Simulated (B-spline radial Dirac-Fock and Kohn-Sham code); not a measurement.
Method: relativistic Hartree-Fock (Dirac-Fock) wave functions, averaged over the configuration. Computed with a B-spline atomic structure program.

Q: This computed X-ray form factor belongs to an atom or ion in its tabulated ground configuration. Which?

```
sin θ/λ (Å⁻¹)      f₀
         0.05  16.996
          0.1  16.986
          0.3  16.874
         0.35  16.829
         0.45  16.719
          1.2  15.161
          1.4  14.580
            2  12.652
            3   9.604
```

A: Pa⁷⁴⁺, with 17 electrons in [Ne] 3s2 3p5. f₀ tends to the number of electrons as s goes to zero, which the first rows give only roughly, and the rate of fall reflects the nuclear charge, 91.
